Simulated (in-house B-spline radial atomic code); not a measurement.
Successive ionisation energies of rutherfordium; each step leads to the configuration of the next row (after the last: bare). Dirac energy differences include first-order Breit, QED and recoil terms. NIST's values go from ground level to ground level; the uncertainty of those that are theory runs from under 0.1 % in few-electron ions to several per cent in heavy many-electron ones. Computed with a radial B-spline atomic code at the basis-set limit: Dirac-Hartree-Fock, average of the configuration, finite nuclei.

For ions that NIST doesn't list, the configuration is carried over from the isoelectronic series.

```csv
ion,configuration,ionisation energy (eV),tabulated value (eV),tabulated kind,computed minus tabulated (eV),highest orbital,largest mean radius (bohr)
Rf93+,[Ne] 3s1,16666.7,16700,tabulated theory,-33,3s1/2,0.11327
Rf94+,[He] 2s2 2p6,?,?,tabulated theory,?,?,?
Rf95+,[He] 2s2 2p5,36065.1,33600,tabulated theory,2465,2p3/2,0.047431
Rf96+,[He] 2s2 2p4,36617.1,34100,tabulated theory,2517,2p3/2,0.047189
Rf97+,[He] 2s2 2p3,37173.3,34600,tabulated theory,2573,2p3/2,0.04695
Rf98+,[He] 2s2 2p2,?,?,tabulated theory,?,?,?
Rf99+,[He] 2s2 2p1,?,?,tabulated theory,?,?,?
Rf100+,[He] 2s2,44278.7,44300,tabulated theory,-21,2s1/2,0.044757
Rf101+,[He] 2s1,44848.4,-,-,-,2s1/2,0.044596
Rf102+,1s2,174264.3,174265,tabulated theory,-1,1s1/2,0.011186
Rf103+,1s1,177134.4,177142,tabulated theory,-8,1s1/2,0.011127
```

**Question.** Fill in the row of Rf94+.

**Answer.** ionisation energy (eV): 35517.3; tabulated value (eV): 33100; computed minus tabulated (eV): 2417; highest orbital: 2p3/2; largest mean radius (bohr): 0.047674.

**Question.** Fill in the row of Rf98+.

**Answer.** ionisation energy (eV): 37733.7; tabulated value (eV): 42700; computed minus tabulated (eV): -4966; highest orbital: 2p3/2; largest mean radius (bohr): 0.046713.

**Question.** Fill in the row of Rf99+.

**Answer.** ionisation energy (eV): 38298.3; tabulated value (eV): 43400; computed minus tabulated (eV): -5102; highest orbital: 2p3/2; largest mean radius (bohr): 0.046479.

**Question.** Where is the largest jump?

**Answer.** From Rf101+ to Rf102+, by a factor of 3.89 (44848 to 174260 eV); the highest orbital goes from 2s1/2 to 1s1/2.

Where a p, d or f electron is removed, the computed value is a mean over both j, so it misses the tabulated one by a part of the spin-orbit splitting; averaging over terms and missing correlation add to the gap, relatively most at low charge.

Cost: 11 timed runs behind this took 0.08 to 0.44 s of wall time each (median 0.34 s), on one thread (processor not recorded).
